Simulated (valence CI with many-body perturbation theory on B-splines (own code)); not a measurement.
**Rf⁹⁸⁺: calculated level list**

Computed by configuration interaction combined with many-body perturbation theory (CI+MBPT): four valence electrons over a frozen Dirac-Fock core [He], a basis of 11 s, 11 p, 10 d, 8 f, 5 g, 2 h functions for each j, with the one-electron correlation potential Σ1, the two-electron term Σ2, the three-electron term Σ3, Breit, model QED; selected CI, second order for the rest, scaled by the run's own slope (own B-spline code, finite nucleus).

No measured spectrum was set against this ion. As an estimate, large intervals hold to a few tenths of a per cent, small ones and those within an open d or f shell to about a per cent. Among the levels kept, up to 1200 cm⁻¹ of a level comes from second order outside the variational space, and about a tenth of that is noise between levels of different J, which matters for small intervals.

Levels 46 to 90 of 160, with energies above the lowest level, (2s^2 2p1/2^2) J=0. "Leading %" is the weight of the configuration and term that name the level; weights of strongly mixed levels are sums over their largest components and can fall short, so below about 35 % the name and the second component can differ from the true leading terms, or belong to a minority configuration. In the jj column 3d3/2^4 stands for four electrons in 3d with j = 3/2. Lifetimes count E1, E2, E3, M1 and M2 decay at the calculated energies, and are blank where another channel may lead or the interval is too uncertain; long ones can be off by a factor of two.

| No. | Configuration | Term | J | E (eV) | Leading % | Lifetime | Leading jj | Second component |
| --- | --- | --- | --- | --- | --- | --- | --- | --- |
| 46 | 2s 2p2 3s | 3D | 3 | 32575 | 66 | 995 as | 2s 2p1/2 2p3/2 3s (100 %) | 34 % 2s 2p2 3s 5P |
| 47 | 2s 2p2 3s | 3P | 1 | 32588 | 61 | 513 as | 2s 2p1/2 2p3/2 3s (99 %) | 22 % 2s 2p2 3s 5P |
| 48 | 2s 2p2 3s | 3D | 2 | 32625 | 38 | 528 as | 2s 2p1/2 2p3/2 3s (100 %) | 37 % 2s 2p2 3s 3P |
| 49 | 2s 2p2 3p | 5P° | 1 | 32694 | 39 | 1.01 fs | 2s 2p1/2 2p3/2 3p1/2 (100 %) | 30 % 2s 2p2 3p 5D° |
| 50 | 2s 2p2 3p | 5D° | 2 | 32703 | 44 | 578 as | 2s 2p1/2 2p3/2 3p1/2 (100 %) | 19 % 2s 2p2 3p 3D° |
| 51 | 2s 2p2 3s | 3D | 1 | 32722 | 50 | 405 as | 2s 2p1/2 2p3/2 3s (100 %) | 43 % 2s 2p2 3s 1P |
| 52 | 2s 2p2 3s | 3P | 0 | 32725 | 100 | 396 as | 2s 2p1/2 2p3/2 3s (100 %) |  |
| 53 | 2s 2p2 3p | 3D° | 3 | 32729 | 32 | 394 as | 2s 2p1/2 2p3/2 3p1/2 (100 %) | 29 % 2s 2p2 3p 3F° |
| 54 | 2s 2p2 3s | 1D | 2 | 32741 | 41 | 716 as | 2s 2p1/2 2p3/2 3s (99 %) | 35 % 2s 2p2 3s 3P |
| 55 | 2s 2p2 3s | 3P | 1 | 32744 | 76 | 782 as | 2s 2p1/2 2p3/2 3s (100 %) | 14 % 2s 2p2 3s 5P |
| 56 | 2s 2p2 3p | 3P° | 2 | 32821 | 44 | 492 as | 2s 2p1/2 2p3/2 3p1/2 (100 %) | 14 % 2s 2p2 3p 1D° |
| 57 | 2s 2p2 3p | 3P° | 0 | 32861 | 45 | 274 as | 2s 2p1/2 2p3/2 3p1/2 (90 %) | 25 % 2s 2p2 3p 5D° |
| 58 | 2s 2p2 3p | 3D° | 1 | 32861 | 53 | 306 as | 2s 2p1/2 2p3/2 3p1/2 (94 %) | 7 % 2s 2p2 3p 3P° |
| 59 | 2s 2p2 3p | 3F° | 2 | 32864 | 43 | 553 as | 2s 2p1/2 2p3/2 3p1/2 (100 %) | 21 % 2s 2p2 3p 1D° |
| 60 | 2s2 2p 4s | 3P° | 0 | 32905 | 90 | 2.60 fs | 2s^2 2p1/2 4s (90 %) | 4 % 2s 2p2 3p 3P° |
| 61 | 2s2 2p 4s | 3P° | 1 | 32905 | 62 | 1.23 fs | 2s^2 2p1/2 4s (92 %) | 31 % 2s2 2p 4s 1P° |
| 62 | 2s2 2p 4p | 3D | 1 | 32960 | 74 | 1.78 fs | 2s^2 2p1/2 4p1/2 (100 %) | 22 % 2s2 2p 4p 1P |
| 63 | 2s 2p2 3p | 1P° | 1 | 32967 | 28 | 479 as | 2s 2p1/2 2p3/2 3p1/2 (98 %) | 20 % 2s 2p2 3p 3D° |
| 64 | 2s2 2p 4p | 3P | 0 | 32989 | 67 | 1.81 fs | 2s^2 2p1/2 4p1/2 (100 %) | 33 % 2s2 2p 4p 1S |
| 65 | 2p3 3s | 3P° | 2 | 33250 | 49 | 907 as | 2p1/2^2 2p3/2 3s (99 %) | 22 % 2p3 3s 5S° |
| 66 | 2p3 3s | 1P° | 1 | 33266 | 33 | 473 as | 2p1/2^2 2p3/2 3s (98 %) | 27 % 2p3 3s 3D° |
| 67 | 2p3 3p | 3P | 1 | 33387 | 17 | 231 as | 2p1/2^2 2p3/2 3p1/2 (70 %) | 13 % 2p3 3p 5P |
| 68 | 2p3 3p | 3D | 2 | 33392 | 26 | 235 as | 2p1/2^2 2p3/2 3p1/2 (99 %) | 20 % 2p3 3p 3F |
| 69 | 2s 2p2 4s | 5P | 1 | 33410 | 27 | 1.07 fs | 2s 2p1/2^2 4s (70 %) | 23 % 2s 2p2 4s 3S |
| 70 | 2s 2p2 4s | 3P | 0 | 33424 | 67 | 1.02 fs | 2s 2p1/2^2 4s (100 %) | 33 % 2s 2p2 4s 1S |
| 71 | 2s 2p2 4p | 3P° | 0 | 33466 | 55 | 1.67 fs | 2s 2p1/2^2 4p1/2 (100 %) | 38 % 2s 2p2 4p 5D° |
| 72 | 2s 2p2 4p | 3P° | 1 | 33468 | 33 | 632 as | 2s 2p1/2^2 4p1/2 (100 %) | 19 % 2s 2p2 4p 5D° |
| 73 | 2s2 2p 4p | 3P | 1 | 33887 | 50 | 5.15 fs | 2s^2 2p1/2 4p3/2 (100 %) | 30 % 2s2 2p 4p 3S |
| 74 | 2s2 2p 4p | 3D | 2 | 33888 | 50 | 5.04 fs | 2s^2 2p1/2 4p3/2 (100 %) | 33 % 2s2 2p 4p 1D |
| 75 | 2s2 2p 4d | 3F° | 2 | 33925 | 75 | 1.14 fs | 2s^2 2p1/2 4d3/2 (100 %) | 20 % 2s2 2p 4d 1D° |
| 76 | 2s2 2p 4d | 3D° | 1 | 33937 | 50 | 236 as | 2s^2 2p1/2 4d3/2 (100 %) | 33 % 2s2 2p 4d 1P° |
| 77 | 2s2 2p 4d | 3P° | 2 | 34139 | 48 | 364 as | 2s^2 2p1/2 4d5/2 (100 %) | 36 % 2s2 2p 4d 3D° |
| 78 | 2s2 2p 4d | 3F° | 3 | 34139 | 44 | 385 as | 2s^2 2p1/2 4d5/2 (100 %) | 33 % 2s2 2p 4d 1F° |
| 79 | 2s2 2p 4f | 3G | 3 | 34156 | 73 | 713 as | 2s^2 2p1/2 4f5/2 (100 %) | 19 % 2s2 2p 4f 1F |
| 80 | 2s2 2p 4f | 3F | 2 | 34157 | 44 | 687 as | 2s^2 2p1/2 4f5/2 (100 %) | 33 % 2s2 2p 4f 1D |
| 81 | 2s2 2p 4f | 3G | 4 | 34252 | 42 | 736 as | 2s^2 2p1/2 4f7/2 (100 %) | 33 % 2s2 2p 4f 1G |
| 82 | 2s2 2p 4f | 3D | 3 | 34252 | 54 | 733 as | 2s^2 2p1/2 4f7/2 (100 %) | 30 % 2s2 2p 4f 3F |
| 83 | 2s 2p2 4p | 3P° | 2 | 34390 | 38 | 5.05 fs | 2s 2p1/2^2 4p3/2 (100 %) | 17 % 2s 2p2 4p 5P° |
| 84 | 2s 2p2 4p | 3D° | 1 | 34394 | 29 | 935 as | 2s 2p1/2^2 4p3/2 (100 %) | 22 % 2s 2p2 4p 1P° |
| 85 | 2s 2p2 4d | 3D | 1 | 34429 | 49 | 1.14 fs | 2s 2p1/2^2 4d3/2 (100 %) | 32 % 2s 2p2 4d 5F |
| 86 | 2s 2p2 4d | 3D | 2 | 34430 | 30 | 1.10 fs | 2s 2p1/2^2 4d3/2 (100 %) | 16 % 2s 2p2 4d 3F |
| 87 | 2s2 2p 3p | 3D | 3 | 34559 | 99 | 9.55 fs | 2s^2 2p3/2 3p3/2 (99 %) |  |
| 88 | 2s2 2p 3p | 1P | 1 | 34561 | 55 | 9.46 fs | 2s^2 2p3/2 3p3/2 (99 %) | 37 % 2s2 2p 3p 3S |
| 89 | 2s2 2p 3p | 3P | 2 | 34609 | 66 | 9.18 fs | 2s^2 2p3/2 3p3/2 (99 %) | 33 % 2s2 2p 3p 1D |
| 90 | 2s 2p2 4d | 3D | 3 | 34637 | 40 | 405 as | 2s 2p1/2^2 4d5/2 (100 %) | 15 % 2s 2p2 4d 5D |

The run behind this took 1.7 min of wall time on one thread of AMD EPYC 7R43 (Zen 3). The host was shared with other jobs.
